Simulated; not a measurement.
Neutral chlorine, configuration [Ne] 3s2 3p4 4p1 (not the ground configuration).

Calculated with a radial shooting solver on a logarithmic mesh with Libxc functionals: non-relativistic Kohn-Sham, Wu-Cohen GGA, spin-polarised, spherical densities, point nucleus; open shells are filled with parallel spins first.

Energy parts (eV):
| part | energy |
|---|---|
| total | -12498.559 |
| kinetic | 12483.973 |
| electron-nucleus | -29629.543 |
| Hartree | 5393.783 |
| exchange-correlation | -746.772 |

Orbitals (lengths in bohr, moments of r in powers of bohr; r(max) is where P^2 peaks; r(90%) holds 90 % of the orbital's charge):
orbital  occ.  eigenvalue (eV)   <1/r>   r(max)    <r^2>  r(90%)
1s up       1        -2747.685   16.54  0.05995  0.01125   0.163
1s down     1        -2747.306   16.54  0.05995  0.01124   0.163
2s up       1        -259.1072   3.282   0.3638   0.2373   0.699
2s down     1        -258.7260   3.282   0.3639   0.2369   0.698
2p up       3        -200.1129   3.199   0.3020   0.2071   0.677
2p down     3        -199.6122   3.199   0.3022   0.2068   0.676
3s up       1         -28.4517  0.9251    1.272    2.572    2.24
3s down     1         -26.2177  0.9221    1.271    2.611    2.27
3p up       3         -15.9710  0.8001    1.388    3.397    2.63
3p down     1         -13.8649  0.7894    1.394    3.551    2.70
4p up       1          -1.4656  0.1731    6.298    57.33    10.4

The highest occupied level is 4p up at -1.466 eV. The electron density at the nucleus is 3222 e/bohr^3.

The run behind this took 0.11 s of wall time on one thread (processor not recorded).
